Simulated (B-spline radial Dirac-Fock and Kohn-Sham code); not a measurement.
Ionisation of each subshell: Ra⁴⁹⁺

System: Ra⁴⁹⁺, configuration 1s2 2s2 2p6 3s2 3p6 3d10 4s2 4p6 4d3; nuclear rms radius 5.7211 fm (A = 226).

Calculated with a radial B-spline solver, using relaxed Dirac-Fock hole states (ΔSCF) with Breit and QED corrections and a finite nucleus. The model has no electron correlation. Energies are counted from the vacuum level.

All terms are in eV, carry their sign (relaxation lowers the binding energy) and add up to the binding energy; ⟨r⟩ is the mean radius of the orbital in the initial state.

```
  subshell  −ε (Koopmans)  relaxation    Breit      QED  binding energy  ⟨r⟩ (bohr)
    K (1s)       107140.3      -66.00  -413.85  -218.75        106441.7       0.015
   L1 (2s)        21878.5      -27.06   -51.31   -35.21         21764.9       0.060
L2 (2p1/2)        21131.4      -32.22   -83.47    -2.04         21013.6       0.049
L3 (2p3/2)        18049.3      -27.30   -46.64    -4.36         17971.0       0.059
   M1 (3s)         7291.8       -6.94   -10.94    -8.50          7265.4       0.155
M2 (3p1/2)         6960.7       -7.91   -17.73    -0.74          6934.3       0.146
M3 (3p3/2)         6230.8       -6.47    -9.57    -1.20          6213.6       0.162
M4 (3d3/2)         5710.9       -8.58    -8.09     0.60          5694.9       0.141
M5 (3d5/2)         5560.1       -7.99    -5.52     0.22          5546.8       0.146
   N1 (4s)         3345.6       -1.04    -3.47    -2.71          3338.4       0.315
N2 (4p1/2)         3189.9       -1.16    -5.49    -0.22          3183.0       0.311
N3 (4p3/2)         2955.7       -0.95    -2.92    -0.39          2951.4       0.335
 N4,5 (4d)         2707.0       -1.03    -1.81     0.11          2704.3       0.330
```

For the deepest level, K (1s), the Breit terms make up -0.389 % of the binding energy, QED -0.206 % and orbital relaxation -0.062 %.

Going to the tabulated ground configuration of the next ion removes an electron from N4,5 (4d), computed at 2704.3 eV. NIST lists 2731 ± 4 eV as the ionisation energy of this species (theoretical), +26.73 eV from the computed value. Where a p, d or f shell is open in either ion the computed value averages over both j values and all terms, while the table refers to the lowest levels; that difference holds spin-orbit splitting (largest in heavy or highly charged ions), term energies where several electrons share open shells, and correlation, and it can reach 10 % or more.
